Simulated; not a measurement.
Values are calculated unless marked as measured or tabulated.
All-electron atom: Th37+ in [Kr] 4d10 4f7 (the NIST ground configuration). Level of theory: Dirac Kohn-Sham, exchange-only PBE, spin-unpolarised, spherical densities, finite nucleus; open shells fill j = l - 1/2 first; Fermi nuclear charge, rms radius 5.7848 fm (a radial shooting solver on a logarithmic mesh with Libxc functionals). Some entries of the table are withheld. Estimate them.

orbital  occ.  eigenvalue (hartree)  <r> (bohr)
1s1/2       2             -4080.908     0.01411
2s1/2       2             -796.9873     0.05846
2p1/2       2             -770.5289         (1)
2p3/2       4             -644.3139         (2)
3s1/2       2             -236.6964      0.1517
3p1/2       2             -224.5947      0.1426
3p3/2       4             -195.4705      0.1602
3d3/2       4             -176.0032      0.1383
3d5/2       6             -170.0138      0.1435
4s1/2       2             -93.10710      0.3207
4p1/2       2             -87.65741         (3)
4p3/2       4             -79.38528         (4)
4d3/2       4             -70.65313      0.3402
4d5/2       6             -69.03492      0.3488
4f5/2       6             -57.95531      0.3249
4f7/2       1             -57.49687      0.3288

Answer. 
(1) 2p1/2 <r> (bohr): 0.04745
(2) 2p3/2 <r> (bohr): 0.05740
(3) 4p1/2 <r> (bohr): 0.3177
(4) 4p3/2 <r> (bohr): 0.3484

The run behind this took 0.1 s of wall time on one thread (processor not recorded).
